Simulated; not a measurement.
Computed with an electronic-structure code on PBE0-D4/def2-TZVP structures; ΔE is electronic, products minus reactants. CCSD(T)/CBS adds triple-zeta CCSD(T) − MP2 to the extrapolated MP2 energy (def2 sets, frozen cores). This one scheme is used for every species. For Ge outer-core shells are correlated without core-valence functions, which leaves a few kJ/mol of doubt a bond. Scalar relativity is left out up to krypton. Each species was taken in one conformer, which may not be the lowest.

`F[CH2][AlH][GeH3]` + `NBO` → `[OH][AlH][CH2]F` + `N[BH][GeH3]`  (redistribution)

```
            species  MP2/def2-TZVPP energy (Eh)
`F[CH2][AlH][GeH3]`                 -2458.88678
              `NBO`                  -157.05256
  `[OH][AlH][CH2]F`                  -457.29865
      `N[BH][GeH3]`                 -2158.64078
```

Q: Work out ΔE.

A: ΔE = (-457.29865) + (-2158.64078) − (-2458.88678) − (-157.05256) = -0.00009 Eh = -0.2 kJ/mol. CCSD(T)/CBS gives +3.4 kJ/mol.

Largest T1 diagnostic among the species: 0.013.

In def2-TZVPP, CCSD(T) changes the Hartree–Fock value by −11.0 kJ/mol (the triples alone add −1.2 kJ/mol) and MP2 changes it by −15.5 kJ/mol.

Wall-clock times of runs on species here (7 to 10 atoms): PBE0-D4/def2-TZVPP single point (4 runs), 1.1 to 2.9 s each on 2 to 4 threads; PBE0-D4/def2-TZVP vibrational analysis (3 runs), 37 to 99 s each on 2 threads. They ran on various AMD EPYC and Arm Neoverse processors (where recorded). Some hosts were shared, so the times are rough. The program was a development build.
